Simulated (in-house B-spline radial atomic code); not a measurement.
Successive ionisation energies of thorium; each step leads to the configuration of the next row (after the last: [Ar] 3d7). NIST's values go from ground level to ground level; the uncertainty of those that are theory runs from under 0.1 % in few-electron ions to several per cent in heavy many-electron ones. Computed with an all-electron radial atomic-structure program (B-spline basis): non-relativistic Hartree-Fock, average of the configuration, point nuclei.

This level leaves out relativity, spin-orbit splitting included, which matters for heavy ions.

| ion | configuration | ionisation energy (eV) | tabulated value (eV) | tabulated kind | computed minus tabulated (eV) | highest orbital | largest mean radius (bohr) |
| --- | --- | --- | --- | --- | --- | --- | --- |
| Th58+ | [Ar] 3d10 4s2 4p2 | 3595.3 | 3943 | tabulated theory | -348 | 4p | 0.32958 |
| Th59+ | [Ar] 3d10 4s2 4p1 | 3666.9 | 4025 | tabulated theory | -358 | 4p | 0.32849 |
| Th60+ | [Ar] 3d10 4s2 | 3839.0 | 4230 | tabulated theory | -391 | 4s | 0.32741 |
| Th61+ | [Ar] 3d10 4s1 | ? | ? | semi-empirical | ? | ? | ? |
| Th62+ | [Ar] 3d10 | 7004.2 | 6972 | tabulated theory | 32 | 3d | 0.17065 |
| Th63+ | [Ar] 3d9 | ? | ? | tabulated theory | ? | ? | ? |
| Th64+ | [Ar] 3d8 | 7334.1 | 7299 | tabulated theory | 35 | 3d | 0.16926 |

Task: Fill in the row of Th61+.

Result: ionisation energy (eV): 3913.2; tabulated value (eV): 4313; computed minus tabulated (eV): -400; highest orbital: 4s; largest mean radius (bohr): 0.32608.

Task: Fill in the row of Th63+.

Result: ionisation energy (eV): 7168.4; tabulated value (eV): 7130; computed minus tabulated (eV): 38; highest orbital: 3d; largest mean radius (bohr): 0.16995.

Task: Where is the largest jump?

Result: From Th61+ to Th62+, by a factor of 1.79 (3913.2 to 7004.2 eV); the highest orbital goes from 4s to 3d.

Run times: 8 timed runs behind this took 0.03 to 0.15 s of wall time each (median 0.04 s), on one thread (processor not recorded).
